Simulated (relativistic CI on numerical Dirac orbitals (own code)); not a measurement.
# Db⁹³⁺: computed level list

Computed by Dirac-Coulomb-Breit CI, orbitals from a KLI potential per configuration, model QED (radiative potential, 1s self-energy scaled to tabulated hydrogen-like ionisation energies), unscaled Slater integrals (own radial code, finite nucleus).

Configurations in the expansion (outside the closed core [Ne]): 3s², 3s3p, 3p², 3s3d, 3d², 3p3d, 3p4s, 3s4s, 3d4s, 3s4p, 3s4d, 3s4f, 3s5s, 3s5p, 4s², 3s5d, 3s5f, 3s5g, 3s6s, 3s6p, 3s6d. Levels of other configurations are missing.

| No. | Configuration | Term | J | E (eV) | % | Next component (%) | Landé g |
| --- | --- | --- | --- | --- | --- | --- | --- |
| 1 | 3s² | ¹S | 0 | 0.00 | 99 |  |  |
| 2 | 3s3p | ³P° | 0 | 252.59 | 100 |  |  |
| 3 | 3s3p | ³P° | 1 | 279.33 | 68 | 32 ¹P° | 1.297 |
| 4 | 3p² | ³P | 0 | 596.42 | 67 | 32 ¹S |  |
| 5 | 3s3p | ³P° | 2 | 2382.72 | 100 |  | 1.466 |
| 6 | 3s3p | ¹P° | 1 | 2441.05 | 68 | 32 ³P° | 1.131 |
| 7 | 3p² | ¹D | 2 | 2685.78 | 41 | 21 3s3d ³D | 1.102 |
| 8 | 3p² | ³P | 1 | 2700.87 | 98 | 2 3s3d ³D | 1.451 |
| 9 | 3s3d | ³D | 1 | 2715.00 | 98 | 2 3p² ³P | 0.495 |
| 10 | 3s3d | ³D | 2 | 2752.03 | 44 | 25 3p² ¹D | 1.105 |
| 11 | 3p3d | ³F° | 2 | 2982.54 | 75 | 20 ¹D° | 0.731 |
| 12 | 3p3d | ³D° | 1 | 3044.38 | 51 | 32 ¹P° | 0.804 |
| 13 | 3s3d | ³D | 3 | 3127.33 | 100 |  | 1.303 |
| 14 | 3s3d | ¹D | 2 | 3153.88 | 64 | 35 ³D | 1.035 |
| 15 | 3p3d | ³P° | 2 | 3429.70 | 48 | 35 ³D° | 1.262 |
| 16 | 3p3d | ³F° | 3 | 3435.94 | 46 | 31 ¹F° | 1.081 |
| 17 | 3p² | ³P | 2 | 4841.11 | 66 | 34 ¹D | 1.300 |
| 18 | 3p² | ¹S | 0 | 4872.78 | 67 | 33 ³P |  |
| 19 | 3p3d | ³D° | 2 | 5138.13 | 53 | 22 ¹D° | 1.029 |
| 20 | 3p3d | ³F° | 3 | 5152.43 | 52 | 38 ¹F° | 1.044 |
| 21 | 3p3d | ³P° | 1 | 5154.06 | 55 | 39 ³D° | 1.051 |
| 22 | 3p3d | ³P° | 0 | 5154.48 | 100 |  |  |
| 23 | 3d² | ³F | 2 | 5453.05 | 69 | 26 ¹D | 0.760 |
| 24 | 3d² | ³P | 0 | 5497.25 | 63 | 36 ¹S |  |
| 25 | 3p3d | ³F° | 4 | 5533.34 | 100 |  | 1.221 |
| 26 | 3p3d | ¹D° | 2 | 5551.12 | 45 | 43 ³P° | 1.192 |
| 27 | 3p3d | ³D° | 3 | 5577.60 | 68 | 30 ¹F° | 1.200 |
| 28 | 3p3d | ¹P° | 1 | 5598.32 | 62 | 28 ³P° | 1.061 |
| 29 | 3d² | ³F | 3 | 5859.52 | 100 |  | 1.054 |
| 30 | 3d² | ³P | 2 | 5877.45 | 50 | 26 ¹D | 1.142 |

Energies count from the lowest computed level; ° marks odd parity.

The mean weight of the leading LS term, summed over parents, in these 30 levels is 71 %, and that of the leading jj configuration (from the same eigenvectors) 97 %, so jj coupling describes them better and the LS labels are nominal.

At this charge energies of transitions that change n are usually good to better than 1 %, and those within a shell (Δn = 0) to a few per cent.

LS names give the leading component of a level, which can be under half, so a name can repeat, a term be missing and a line seem to break the LS rules.

Time and hardware: the run behind this took 0.9 s (wall time) on one thread (processor not recorded).
